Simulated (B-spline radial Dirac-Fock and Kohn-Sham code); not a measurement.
## Sg⁷⁺: non-radiative channels of the L2 vacancy

System: Sg⁷⁺, configuration [Rn] 5f13 (tabulated as the ground configuration, which this calculation does not bear out).

Calculated with an atomic code on a B-spline grid, using a relativistic independent-particle model: LDA orbitals of the hole state, radiative multipoles to third order, Auger rates from the Coulomb interaction with a continuum orbital, Dirac-Fock energies. Kinetic energies are configuration averages from the vacuum level; the two-hole energies are estimated from single-hole states.

```
transition  kinetic energy (eV)  width (meV)  share (%)
   L2-L3M3               1255.6          184        3.2
   L2-L3M4               1952.5         1190       21.0
   L2-L3M5               2311.0          247        4.3
   L2-L3N2               5465.2          289        5.1
   L2-L3N4               6355.2          258        4.5
   L2-L3N5               6450.7         55.3        1.0
   L2-L3O2               7222.6         72.0        1.3
   L2-L3O4               7515.9         59.4        1.0
   L2-M1M2              14588.8          193        3.4
   L2-M2M2              15036.5          189        3.3
   L2-M2M3              16954.0          388        6.8
   L2-M2M4              17677.6          157        2.8
   L2-M2M5              18008.2          201        3.5
   L2-M3M4              19569.8          166        2.9
   L2-M4M4              20280.0          104        1.8
   L2-M4M5              20622.9          410        7.2
   L2-M2N1              20916.9         54.9        1.0
   L2-M2N2              21144.6         86.7        1.5
   L2-M2N3              21680.5          106        1.9
   L2-M2N5              22120.6         55.7        1.0
   L2-M3N2              23034.5         69.0        1.2
   L2-M4N4              24646.2         47.3        0.8
   L2-M4N5              24736.5          103        1.8
   L2-M5N4              24985.8         75.7        1.3
```

Coster-Kronig rates are the weakest part of this model and often come out 1.5 to 2.5 times too large. The listed channels hold 84 % of the non-radiative rate. Summed by principal shells, of 5.69 eV in all: LMM 33.1 %, LLM 28.5 %, LMN 15.7 %, LLN 12.3 %, LMO 3.9 %, LLO 2.9 %.
